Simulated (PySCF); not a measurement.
B(CCH)(Me)2 (C4H7B), SMILES C#CB(C)C. Heavy atoms are numbered as in [B:1]([C:2]#[CH:3])([CH3:5])[CH3:9]. Hydrogens are named by the atom that carries them.

Geometry: B3LYP-D3(BJ)/def2-SVP.

Level of theory: B3LYP/def2-TZVP (PySCF).

ESP charges are fitted to the potential on shells at 1.4 to 2.0 van der Waals radii. Atomic charges (e), one atom of each kind:

```json
[
 {"atom": "B1", "IAO": "0.31", "Mulliken": "0.09", "ESP fit": "0.87", "meta-Löwdin": "0.23", "Löwdin": "-0.49"},
 {"atom": "C2", "IAO": "-0.13", "Mulliken": "-0.05", "ESP fit": "…", "meta-Löwdin": "-0.10", "Löwdin": "0.00"},
 {"atom": "C3 (CH)", "IAO": "-0.20", "Mulliken": "-0.22", "ESP fit": "…", "meta-Löwdin": "-0.17", "Löwdin": "-0.05"},
 {"atom": "H on C3", "IAO": "0.20", "Mulliken": "0.19", "ESP fit": "…", "meta-Löwdin": "0.17", "Löwdin": "0.13"},
 {"atom": "C5 (CH3)", "IAO": "-0.56", "Mulliken": "-0.37", "ESP fit": "-0.78", "meta-Löwdin": "-0.44", "Löwdin": "-0.24"},
 {"atom": "H on C5", "IAO": "0.14", "Mulliken": "0.11", "ESP fit": "0.17", "meta-Löwdin": "0.12", "Löwdin": "0.14"}
]
```

What belongs in the gaps? (An estimate is asked for; the answer gives what the named calculation found.)


- C2, ESP fit: -0.33
- C3 (CH), ESP fit: -0.29
- H on C3, ESP fit: 0.28

Computed Mayer and Wiberg (Löwdin basis) orders of the bonds:
```json
[
 {"bond": "B1–C2", "Mayer": "1.10", "Wiberg": "1.22"},
 {"bond": "C2–C3", "Mayer": "2.92", "Wiberg": "2.85"},
 {"bond": "B1–C5", "Mayer": "1.04", "Wiberg": "1.30"},
 {"bond": "B1–C9", "Mayer": "1.04", "Wiberg": "1.30"}
]
```
